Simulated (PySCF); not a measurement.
Al2(mu-Me)2(F)4 (C2H6Al2F4), SMILES [CH3][Al]([F])[F].[CH3][Al]([F])[F] (of the two monomers; the molecule is their bridged dimer), neutral, multiplicity 1.

Geometry: r2SCAN-D4/def2-SVP. The isomer is the one that the SMILES or the coordinates give; other isomers of the formula were not compared.

Calculation: PySCF with M06-2X/def2-TZVP.

Symmetry labels are those of the subgroup C2v that the program uses (full group C2v).

Question: List the valence orbital energies around the gap with their symmetry. (Estimate from the structure and the level; the computed values follow.)

Answer: 
| orbital | symmetry | energy (eV) |
|---|---|---|
| HOMO−7 | B1 | -13.82 |
| HOMO−6 | A2 | -13.74 |
| HOMO−5 | B1 | -13.48 |
| HOMO−4 | B2 | -13.40 |
| HOMO−3 | A1 | -13.37 |
| HOMO−2 | A2 | -13.32 |
| HOMO−1 | A1 | -13.04 |
| HOMO | B2 | -10.77 |
| LUMO | A1 | 0.42 |
| LUMO+1 | A1 | 0.82 |
| LUMO+2 | B1 | 1.14 |
| LUMO+3 | B2 | 1.18 |
